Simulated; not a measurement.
Values are calculated unless marked as measured or tabulated.
The protactinium ion Pa1.75+, 89.25 electrons, occupied as [Rn] 5f(up 1, down 1) 6d(up 0.5, down 0.5) 7s(up 0.25, down 0) (fractional occupations, a model configuration).

Level of theory: scalar-relativistic Kohn-Sham, PBE, spin-polarised, spherical densities, finite nucleus; Fermi nuclear charge, rms radius 5.6995 fm (a radial shooting solver on a logarithmic mesh with Libxc functionals).

Energy parts (hartree):
| part | energy |
|---|---|
| total | -27190.0400 |
| kinetic | 31794.5742 |
| electron-nucleus | -68631.1325 |
| Hartree | 10108.7283 |
| exchange-correlation | -462.2099 |

Orbitals (lengths in bohr, moments of r in powers of bohr; <r^-3> diverges for s and p1/2; r(max) is where P^2 peaks; r(90%) holds 90 % of the orbital's charge):
[
 {"orbital": "1s up", "occ.": "1", "eigenvalue (hartree)": "-4148.984", "r(90%)": "0.0257", "r(max)": "0.008291", "<r^2>": "0.0002701", "<r^-3>": "-"},
 {"orbital": "1s down", "occ.": "1", "eigenvalue (hartree)": "-4148.984", "r(90%)": "0.0257", "r(max)": "0.008291", "<r^2>": "0.0002701", "<r^-3>": "-"},
 {"orbital": "2s up", "occ.": "1", "eigenvalue (hartree)": "-772.9368", "r(90%)": "0.0910", "r(max)": "0.04913", "<r^2>": "0.004041", "<r^-3>": "-"},
 {"orbital": "2s down", "occ.": "1", "eigenvalue (hartree)": "-772.9367", "r(90%)": "0.0910", "r(max)": "0.04913", "<r^2>": "0.004041", "<r^-3>": "-"},
 {"orbital": "2p up", "occ.": "3", "eigenvalue (hartree)": "-645.0476", "r(90%)": "0.0885", "r(max)": "0.04184", "<r^2>": "0.003591", "<r^-3>": "45340"},
 {"orbital": "2p down", "occ.": "3", "eigenvalue (hartree)": "-645.0476", "r(90%)": "0.0885", "r(max)": "0.04184", "<r^2>": "0.003591", "<r^-3>": "45340"},
 {"orbital": "3s up", "occ.": "1", "eigenvalue (hartree)": "-194.7117", "r(90%)": "0.221", "r(max)": "0.1390", "<r^2>": "0.02588", "<r^-3>": "-"},
 {"orbital": "3s down", "occ.": "1", "eigenvalue (hartree)": "-194.7116", "r(90%)": "0.221", "r(max)": "0.1390", "<r^2>": "0.02588", "<r^-3>": "-"},
 {"orbital": "3p up", "occ.": "3", "eigenvalue (hartree)": "-159.0852", "r(90%)": "0.231", "r(max)": "0.1414", "<r^2>": "0.02762", "<r^-3>": "10950"},
 {"orbital": "3p down", "occ.": "3", "eigenvalue (hartree)": "-159.0852", "r(90%)": "0.231", "r(max)": "0.1414", "<r^2>": "0.02762", "<r^-3>": "10950"},
 {"orbital": "3d up", "occ.": "5", "eigenvalue (hartree)": "-127.5414", "r(90%)": "0.217", "r(max)": "0.1156", "<r^2>": "0.02299", "<r^-3>": "1229"},
 {"orbital": "3d down", "occ.": "5", "eigenvalue (hartree)": "-127.5414", "r(90%)": "0.217", "r(max)": "0.1156", "<r^2>": "0.02299", "<r^-3>": "1229"},
 {"orbital": "4s up", "occ.": "1", "eigenvalue (hartree)": "-49.54107", "r(90%)": "0.466", "r(max)": "0.3097", "<r^2>": "0.1199", "<r^-3>": "-"},
 {"orbital": "4s down", "occ.": "1", "eigenvalue (hartree)": "-49.54100", "r(90%)": "0.466", "r(max)": "0.3097", "<r^2>": "0.1199", "<r^-3>": "-"},
 {"orbital": "4p up", "occ.": "3", "eigenvalue (hartree)": "-37.89065", "r(90%)": "0.506", "r(max)": "0.3304", "<r^2>": "0.1395", "<r^-3>": "2860"},
 {"orbital": "4p down", "occ.": "3", "eigenvalue (hartree)": "-37.89057", "r(90%)": "0.506", "r(max)": "0.3304", "<r^2>": "0.1395", "<r^-3>": "2860"},
 {"orbital": "4d up", "occ.": "5", "eigenvalue (hartree)": "-25.95025", "r(90%)": "0.539", "r(max)": "0.3337", "<r^2>": "0.1526", "<r^-3>": "291.8"},
 {"orbital": "4d down", "occ.": "5", "eigenvalue (hartree)": "-25.95016", "r(90%)": "0.539", "r(max)": "0.3337", "<r^2>": "0.1526", "<r^-3>": "291.8"},
 {"orbital": "4f up", "occ.": "7", "eigenvalue (hartree)": "-13.22876", "r(90%)": "0.562", "r(max)": "0.2908", "<r^2>": "0.1539", "<r^-3>": "64.74"},
 {"orbital": "4f down", "occ.": "7", "eigenvalue (hartree)": "-13.22868", "r(90%)": "0.562", "r(max)": "0.2908", "<r^2>": "0.1539", "<r^-3>": "64.74"},
 {"orbital": "5s up", "occ.": "1", "eigenvalue (hartree)": "-11.21778", "r(90%)": "0.963", "r(max)": "0.6465", "<r^2>": "0.5201", "<r^-3>": "-"},
 {"orbital": "5s down", "occ.": "1", "eigenvalue (hartree)": "-11.21767", "r(90%)": "0.963", "r(max)": "0.6465", "<r^2>": "0.5201", "<r^-3>": "-"},
 {"orbital": "5p up", "occ.": "3", "eigenvalue (hartree)": "-7.64316", "r(90%)": "1.09", "r(max)": "0.7179", "<r^2>": "0.6617", "<r^-3>": "664.2"},
 {"orbital": "5p down", "occ.": "3", "eigenvalue (hartree)": "-7.64303", "r(90%)": "1.09", "r(max)": "0.7179", "<r^2>": "0.6616", "<r^-3>": "664.2"},
 {"orbital": "5d up", "occ.": "5", "eigenvalue (hartree)": "-3.82786", "r(90%)": "1.32", "r(max)": "0.8150", "<r^2>": "0.9337", "<r^-3>": "54.63"},
 {"orbital": "5d down", "occ.": "5", "eigenvalue (hartree)": "-3.82762", "r(90%)": "1.32", "r(max)": "0.8150", "<r^2>": "0.9336", "<r^-3>": "54.64"},
 {"orbital": "6s up", "occ.": "1", "eigenvalue (hartree)": "-2.08210", "r(90%)": "2.14", "r(max)": "1.385", "<r^2>": "2.545", "<r^-3>": "-"},
 {"orbital": "6s down", "occ.": "1", "eigenvalue (hartree)": "-2.08143", "r(90%)": "2.14", "r(max)": "1.385", "<r^2>": "2.543", "<r^-3>": "-"},
 {"orbital": "6p up", "occ.": "3", "eigenvalue (hartree)": "-1.22898", "r(90%)": "2.67", "r(max)": "1.653", "<r^2>": "3.855", "<r^-3>": "106.5"},
 {"orbital": "6p down", "occ.": "3", "eigenvalue (hartree)": "-1.22737", "r(90%)": "2.66", "r(max)": "1.652", "<r^2>": "3.843", "<r^-3>": "106.8"},
 {"orbital": "5f up", "occ.": "1", "eigenvalue (hartree)": "-0.48947", "r(90%)": "2.54", "r(max)": "1.111", "<r^2>": "2.991", "<r^-3>": "4.762"},
 {"orbital": "5f down", "occ.": "1", "eigenvalue (hartree)": "-0.48822", "r(90%)": "2.53", "r(max)": "1.110", "<r^2>": "2.967", "<r^-3>": "4.781"},
 {"orbital": "7s up", "occ.": "0.25", "eigenvalue (hartree)": "-0.48772", "r(90%)": "5.21", "r(max)": "3.300", "<r^2>": "14.87", "<r^-3>": "-"},
 {"orbital": "7s down", "occ.": "0", "eigenvalue (hartree)": "-0.48134", "r(90%)": "5.19", "r(max)": "3.302", "<r^2>": "14.82", "<r^-3>": "-"},
 {"orbital": "6d up", "occ.": "0.5", "eigenvalue (hartree)": "-0.45779", "r(90%)": "4.28", "r(max)": "2.357", "<r^2>": "9.342", "<r^-3>": "4.575"},
 {"orbital": "6d down", "occ.": "0.5", "eigenvalue (hartree)": "-0.45291", "r(90%)": "4.27", "r(max)": "2.348", "<r^2>": "9.276", "<r^-3>": "4.629"}
]

The highest occupied level is 6d down at -12.324 eV. The configuration is held as typed, so some empty levels lie below it. The electron density at the nucleus is 6.298e+06 e/bohr^3 (large components only). Summed over all electrons, <r^2> = 66.75 bohr^2, which gives a Langevin (diamagnetic) susceptibility term of -52.9 x 10^-6 cm^3/mol.

The run behind this needed 0.29 s on one thread (processor not recorded).
